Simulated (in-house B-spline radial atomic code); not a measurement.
Po⁺. Computed with a B-spline radial atomic code. Model: all-electron spherical atom, spin shells full or empty, radial basis limit, no spin-orbit coupling, Breit or QED, empty-state partial waves extrapolated as (l+1/2)^-4, RPA, G0W0 and static COHSEX of the highest shell as one setting changes (uncorrelated shells keep exact exchange).

Without the two-electron picture change, core correlation of heavy ions comes too large.

Given: element Po; charge 1; filled core Xe; hamiltonian one-electron scalar X2C; mean-field start r2SCAN; highest l of empty states 9; nuclear rms radius 5.5628 fm; highest mean-field shell 6p up.

Shell: 4f 7 7, 5d 5 5, 6s 1 1, 6p 3 0 (electrons up and down).

| lowest nl shells left uncorrelated | RPA correlation energy (hartree) | G0W0 level (eV) | G0W0 minus most complete (meV) | COHSEX level (eV) | linearised minus solved G0W0 (meV) |
| --- | --- | --- | --- | --- | --- |
| 0 | -7.3571 | -18.195 | 0 | -19.904 | -27.2 |
| 1 | ? | ? | ? | ? | ? |
| 2 | -6.8861 | -18.195 | 0.1 | -19.904 | -27.2 |
| 3 | -6.2587 | -18.195 | 0.5 | -19.903 | -27.2 |
| 4 | -6.0576 | -18.195 | 0.3 | -19.904 | -27.2 |
| 5 | -5.4339 | -18.197 | -1.4 | -19.908 | -27.2 |
| 6 | -4.3943 | -18.193 | 2.4 | -19.899 | -27.1 |
| 7 | -4.2066 | -18.195 | 0.3 | -19.903 | -27.2 |
| 8 | -3.6406 | -18.209 | -13.5 | -19.934 | -27.4 |
| 9 | -2.6763 | -18.197 | -1.7 | -19.913 | -27.2 |
| 10 | -1.3087 | -18.146 | 49.7 | -19.814 | -26.4 |
| 11 | ? | ? | ? | ? | ? |
| 12 | -0.78638 | -18.146 | 49.6 | -19.816 | -26.4 |
| 13 | -0.1383 | -17.907 | 287.8 | -19.349 | -23.8 |
| 14 | -0.053332 | -17.978 | 217.1 | -19.172 | -23.1 |

(1) What follows for lowest nl shells left uncorrelated = 1?

(2) What follows for lowest nl shells left uncorrelated = 11?

## Answers

(1) RPA correlation energy -7.1034 hartree; G0W0 level -18.195 eV; G0W0 minus most complete 0.1 meV; COHSEX level -19.904 eV; linearised minus solved G0W0 -27.2 meV.

(2) RPA correlation energy -1.179 hartree; G0W0 level -18.148 eV; G0W0 minus most complete 47.1 meV; COHSEX level -19.82 eV; linearised minus solved G0W0 -26.4 meV.

Cost: 15 timed runs behind this took 2.3 to 14 s of wall time each (median 8 s), on one thread of Arm Neoverse N1. The hosts were shared, so the times are rough.
